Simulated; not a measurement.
Someone proposes this structure and relaxes it. Ge2H6Si2, drawn as [SiH2]=[Ge]([SiH3])[GeH].

```xyz
10

Ge    -0.9510     2.4896     0.7228
Si    -1.1448    -1.4647     0.0928
Si     2.1710     0.3402    -0.1726
Ge     0.0996     0.5227     0.2140
H     -1.8636     3.1038    -0.3844
H     -2.5792    -1.1705     0.0618
H     -0.8350    -2.2132     1.3167
H     -0.7190    -2.2053    -1.1058
H      2.7935    -0.9482    -0.4945
H      3.0283     1.5455    -0.2508
```
Charge 0, spin multiplicity 1.

Task: Describe the outcome of relaxing it with PBE0/def2-TZVP, restricted.

Result: After 46 energy evaluations the energy has fallen by 1.49 eV and it rearranges. Against the intended bonding: Newly counted as bonds: Ge1–Si3 (3.89 → 2.49 Å), Ge4–H5 (3.30 → 1.73 Å). The end point (C1): minimum.

Final geometry:
Distances (Å): Ge1–Si3 2.488, Ge1–Ge4 2.443, Ge1–H5 1.812, Si2–Ge4 2.381, Si2–H6 1.485, Si2–H7 1.485, Si2–H8 1.485, Si3–Ge4 2.313, Si3–H9 1.488, Si3–H10 1.484, Ge4–H5 1.731; angles (°): Si3–Ge1–Ge4 55.9, Si3–Ge1–H5 80.0, Ge4–Ge1–H5 45.1, Ge4–Si2–H6 110.2, Ge4–Si2–H7 106.5, Ge4–Si2–H8 110.6, H6–Si2–H7 109.8, H6–Si2–H8 109.9, H7–Si2–H8 109.8, Ge1–Si3–Ge4 61.1, Ge1–Si3–H9 125.8, Ge1–Si3–H10 113.9, Ge4–Si3–H9 126.5, Ge4–Si3–H10 110.0, H9–Si3–H10 111.1, Ge1–Ge4–Si2 145.8, Ge1–Ge4–Si3 63.0, Ge1–Ge4–H5 47.8, Si2–Ge4–Si3 142.3, Si2–Ge4–H5 102.0, Si3–Ge4–H5 86.9, Ge1–H5–Ge4 87.2.

Another start of this set ends 0.291 eV lower at this level (bonds 1 Ge–Ge, 2 Ge–H, 4 Ge–Si, 4 H–Si; Cs). On the way the run lingered on a plateau 0.55 eV above its end. Bonds are judged by distance (1.2 times the sum of covalent radii, 1.32 for bridging hydrogen, 1.5 where pieces are held stiffly; atoms across a flat four-ring of two O, N, S or halogen bridges, and doubly bridged s-block atoms, are not joined).
